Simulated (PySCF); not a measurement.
Compound: C8H6O2.
Atom-mapped SMILES: `[cH:1]1[cH:2][o:3][c:4](-[c:5]2[cH:6][cH:7][o:8][cH:9]2)[cH:10]1` (hydrogens: H11 on C1; H12 on C2; H13 on C6; H14 on C7; H15 on C9; H16 on C10)

Computed geometry: GFN2-xTB, gas phase.

Give the optimised bond lengths and angles.

```
   bond  length (pm)
  C1–C2        136.1
  C2–O3        134.3
  O3–C4        135.3
  C4–C5        144.0
  C5–C6        142.6
  C6–C7        135.7
  C7–O8        134.3
  O8–C9        134.1
 C4–C10        137.1
 C1–C10        141.3
  C5–C9        137.1
 C1–H11        107.1
 C2–H12        107.2
 C6–H13        106.9
 C7–H14        107.2
 C9–H15        107.1
C10–H16        107.0
```

A selection of angles:
```
    angle  degrees
C2–C1–C10    106.0
 C1–C2–O3    110.8
 C2–O3–C4    107.2
 O3–C4–C5    119.2
O3–C4–C10    109.8
C5–C4–C10    131.0
 C4–C5–C6    127.2
 C4–C5–C9    127.6
 C6–C5–C9    105.2
 C5–C6–C7    106.0
 C6–C7–O8    110.9
 C7–O8–C9    107.2
 C5–C9–O8    110.8
C1–C10–C4    106.2
```

Dihedral angles: O3–C4–C5–C6 180° (antiperiplanar).

O3 (furan-type oxygen) is bent (angle 107.2°). The 10 heavy atoms lie in one plane (0.000 Å rms). The 5-membered ring C1–C2–O3–C4–C10 has internal angles of 106.0° to 110.8° (sum 540°, against 540° for a flat polygon); it is planar, 0.00 Å rms from its mean plane, widest ring torsion 0°. The 7 C–C bonds span 1.357 Å (C6–C7, aromatic) to 1.440 Å (C4–C5, drawn single), a spread of 0.083 Å. The 5-membered ring C5–C6–C7–O8–C9 has internal angles of 105.2° to 110.9°; it is planar, 0.00 Å rms from its mean plane, widest ring torsion 0°.

Point group: Cs (tolerance 0.08 Å). Not checked by GFN2-xTB frequencies. The numbers are those of one conformer.

The PBE0/pcSseg-1 NMR shielding run behind this (16 atoms in its input) took 25 s of wall time on one thread (processor not recorded).
